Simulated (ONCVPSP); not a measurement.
## Configuration tests for einsteinium (Es) (ONCV)

- Element: Es
- Generator: ONCVPSP 4.0.1
- Type: optimised norm-conserving Vanderbilt (ONCV)
- Functional: PBE
- Relativity: scalar-relativistic
- Frozen core: [Xe] 4f14 5d10
- Valence charge: 21
- Reference configuration: 5f11 6s2 6p6 7s2
- Partial waves: 6s+7s: rc 2.20 bohr, ncon 3, nbas 7, qcut 5.8 1/bohr, 2 projectors; 6p: rc 1.65 bohr, ncon 4, nbas 7, qcut 4.8 1/bohr, 2 projectors, debl 2.8 Ha; d scattering state at 0.09 Ha: rc 2.25 bohr, ncon 3, nbas 7, qcut 4.2 1/bohr, 3 projectors, debl 1 Ha; 5f: rc 1.40 bohr, ncon 5, nbas 9, qcut 13.6 1/bohr, 2 projectors, debl 0.7 Ha
- Local potential: polynomial inside 0.90 bohr (lpopt 5, dvloc0 0 Ha)
- Core correction: Teter function, fcfact 3, rcfact 1.8

In the d channel the program set the typed energies aside and used 0.050, 1.050, 2.050 Ha.

Energies are relative to the spin-unpolarised reference configuration 5f11 6s2 6p6 7s2; without spin polarisation the order of configurations can differ from experiment.

```csv
valence configuration,charge,ΔE all-electron (eV),error AE − PS (meV)
5f10 6s2 6p6 7s0,+3,45.491,-55
5f10 6s2 6p6 6d1 7s1,+1,13.167,-0.6
```

Q: What are ΔE and the potential's error for 5f11 6s2 6p6 7s1?

A: ΔE = 6.664 eV all-electron; the error (AE − PS) is -6.5 meV.

Q: What are ΔE and the potential's error for 5f11 6s2 6p6 7s0?

A: ΔE = 19.143 eV all-electron; the error (AE − PS) is -27 meV.

Note: ghosts flagged at negative energy: s at -439.8 eV, p at -159.8 eV; GHOST(+) flagged for d at 46.3 eV. A true bound ghost makes a file unfit for plane-wave use.

Timing: the ONCVPSP run behind this needed 8.6 s (wall time) on one thread (processor not recorded).
